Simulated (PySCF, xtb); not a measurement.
Al2(mu-F)2(OH)4 (Al2F2H4O4), SMILES [F][Al]([OH])[OH].[OH][Al]([OH])[F] (of the two monomers; the molecule is their bridged dimer), neutral, multiplicity 1.

xtb with GFN2-xTB at its own geometry gives an orbital gap of 8.05 eV and a dipole moment of 0.25 D.

Geometry: B3LYP-D3(BJ)/def2-SVP. The isomer is the one that the SMILES or the coordinates give; other isomers of the formula were not compared. The values are those of a single conformer.

Task: What does PBE/def2-TZVP run with PySCF give? (An estimate is asked for; the answer gives what the named calculation found.)

Result: gap 5.97 eV (levels -7.27 and -1.30 eV), dipole 0.00 D.
